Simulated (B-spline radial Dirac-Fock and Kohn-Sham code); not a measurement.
## Diagram lines of Ds⁶⁴⁺

System: the Ds⁶⁴⁺ ion in the configuration [Kr] 4d10 (predicted ground configuration).

The computed values come from an atomic code on a B-spline grid: Dirac-Fock energy differences between relaxed states, corrected for Breit and QED terms. A line energy is the difference of two single-hole energies; the list is a selection of electric-dipole transitions between resolved j subshells. The model has no electron correlation.

| line | energy (keV) | wavelength (Å) |
| --- | --- | --- |
| Kβ2' | 180.321 | 0.068758 |
| Kβ2'' | 179.538 | 0.069057 |
| Kβ1 | 174.763 | 0.070944 |
| Kβ3 | 172.374 | 0.071927 |
| Kα1 | 155.611 | 0.079676 |
| Kα2 | 145.952 | 0.084948 |
| Lγ3 | 35.441 | 0.34983 |
| Lγ1 | 34.720 | 0.35710 |
| Lγ2 | 34.658 | 0.35773 |
| Lγ5 | 33.353 | 0.37174 |
| Lβ3 | 29.883 | 0.41489 |
| Lβ1 | 29.546 | 0.41964 |
